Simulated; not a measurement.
`C[Si](C)(C)[Ga]([Cl])[Cl]` + H–F → `C[Si](C)(C)F` + `[Cl][GaH][Cl]`  (cleavage of the Si–Ga bond)

Gas-phase electronic energies from the program, PBE0-D4/def2-TZVP geometries. CCSD(T)/CBS is the MP2 limit (def2-TZVPP, def2-QZVPP) plus CCSD(T) − MP2 in def2-TZVPP, frozen cores. This one scheme is used for every species. Functionals use def2-TZVPP. HSE06 is defined as in plane-wave codes. For Ga outer-core shells are correlated without core-valence functions, which leaves a few kJ/mol of doubt a bond. Scalar relativity is left out up to krypton. Each species was taken in one conformer, which may not be the lowest.

`C[Si](C)(C)[Ga]([Cl])[Cl]`:

```xyz
16

C     1.016   -1.595   -0.185
Si   -0.067   -0.076   -0.011
C    -1.304    0.044   -1.409
C    -0.925   -0.071    1.656
Ga    1.374    1.856   -0.088
Cl    3.055    2.122    1.240
Cl    1.162    3.515   -1.449
H     1.522   -1.621   -1.152
H     1.777   -1.632    0.597
H     0.403   -2.499   -0.103
H    -1.913    0.947   -1.324
H    -1.975   -0.820   -1.394
H    -0.805    0.068   -2.381
H    -1.559    0.809    1.781
H    -1.561   -0.957    1.747
H    -0.203   -0.090    2.475
```

H–F:

Cartesian coordinates in Å:
```
F 0.288 0.161 -0.320
H -0.288 -0.161 0.320
```

`C[Si](C)(C)F`:

```xyz
14

C    -1.429   -0.770    0.732
Si   -0.120   -0.096   -0.405
C     0.000    1.757   -0.288
C     1.527   -0.909   -0.112
F    -0.568   -0.452   -1.914
H    -2.403   -0.321    0.521
H    -1.182   -0.560    1.776
H    -1.525   -1.853    0.622
H    -0.961    2.228   -0.509
H     0.737    2.148   -0.994
H     0.301    2.064    0.717
H     1.888   -0.702    0.900
H     2.277   -0.542   -0.817
H     1.457   -1.993   -0.228
```

`[Cl][GaH][Cl]`:

Cartesian coordinates in Å:
```
Cl 1.067 0.047 1.732
Ga 0.072 0.083 -0.148
Cl -1.813 -0.903 -0.192
H 0.675 0.774 -1.391
```

Is it downhill or uphill in electronic energy at CCSD(T)/CBS, and by how much? (An estimate is asked.)

The program gave: Downhill: ΔE = -1.19 eV.

What do these levels give: PBE-D4, revPBE-D4, B97M-V, HSE06-D4, PBE0, r2SCAN0, HSE06, BHLYP, CCSD/def2-SVP, SCS-MP2/def2-TZVPP, HF/def2-QZVPP, SCS-MP2/def2-QZVPP? (An estimate is asked.)

The calculation gave: PBE-D4 -1.01, revPBE-D4 -0.98, B97M-V -1.42, HSE06-D4 -1.08, PBE0 -1.18, r2SCAN0 -1.32, HSE06 -1.18, BHLYP -1.48, CCSD/def2-SVP -1.29, SCS-MP2/def2-TZVPP -1.28, HF/def2-QZVPP -1.68, SCS-MP2/def2-QZVPP -1.28 eV.

Largest T1 diagnostic among the species: 0.011.

From BLYP to BHLYP (50 % exact exchange), in def2-TZVPP and without D4, ΔE moves by −0.17 eV. Leaving LDA and LC-ωPBE aside and taking each functional with its dispersion term where it has one, the values spread over 0.44 eV, from B97M-V to revPBE-D4. In def2-TZVPP, CCSD(T) changes the Hartree–Fock value by +0.43 eV (the triples alone add +0.06 eV) and MP2 changes it by +0.46 eV.

Wall times of runs on species here (2 to 16 atoms): CCSD(T)/def2-QZVPP single point, 0.75 s on 2 threads; PBE-D4/def2-TZVPP single point (4 runs), 0.2 to 3.7 s each on 2 to 4 threads, plus one NVIDIA H100 GPU for one of the runs; PBE0-D4/def2-TZVPP single point (4 runs), 0.15 to 3.7 s each on 2 to 4 threads, plus one NVIDIA H100 GPU for one of the runs; B97M-V/def2-TZVPP single point (4 runs), 0.45 to 9.5 s each on 2 to 4 threads, plus one NVIDIA H100 GPU for one of the runs; PBE0-D4/def2-TZVP relaxation (4 runs), 0.76 to 26 s each on 2 to 4 threads, plus one NVIDIA H100 GPU for one of the runs; PBE0-D4/def2-TZVP vibrational analysis (4 runs), 1.2 s to 3.1 min each on 2 to 4 threads, plus one NVIDIA H100 GPU for one of the runs. They ran on AMD EPYC 7B13 or AMD EPYC 7R13 (where recorded). Some hosts and some GPUs were shared, and the program was a development build.
